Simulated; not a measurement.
The numbers below are computed, except where a source is named.
Correlation energies from several functionals, in hartree. Species: Bh [Rn] 5f14 6d5 7s2; C3+ [He] 2s1; Be [He] 2s2; Eu [Xe] 4f7 6s2. Level of theory: non-relativistic Kohn-Sham, LDA (Slater exchange, Perdew-Wang correlation), spin-polarised, spherical densities, point nucleus (a radial shooting solver on a logarithmic mesh with Libxc functionals). Every spin shell is full or empty, so the densities are truly spherical. Functionals are evaluated on that one density, not self-consistently.

functional       Bh        C3+         Be       Eu
PW92        -11.543   -0.20279   -0.22370  -6.1736
VWN5        -11.588   -0.20379   -0.22443  -6.1997
PZ          -11.554   -0.20197   -0.22342  -6.1668
PBE         -6.9781  -0.056259  -0.085081  -3.5213
PBEsol      -7.7626  -0.072632   -0.10417  -3.9698
LYP         -5.9088  -0.071251  -0.095101  -3.2464
P86         -7.8090  -0.061154  -0.093034  -3.9846
PW91        -7.4595  -0.067482  -0.093801  -3.7946
TPSS        -6.9718  -0.054445  -0.086618  -3.5234
revTPSS     -7.0220  -0.057087  -0.092238  -3.5624
Tao-Mo      -6.8538  -0.039133  -0.064093  -3.4245

Cost: 4 timed runs behind this took 0.16 to 0.72 s of wall time each, on one thread (processor not recorded).
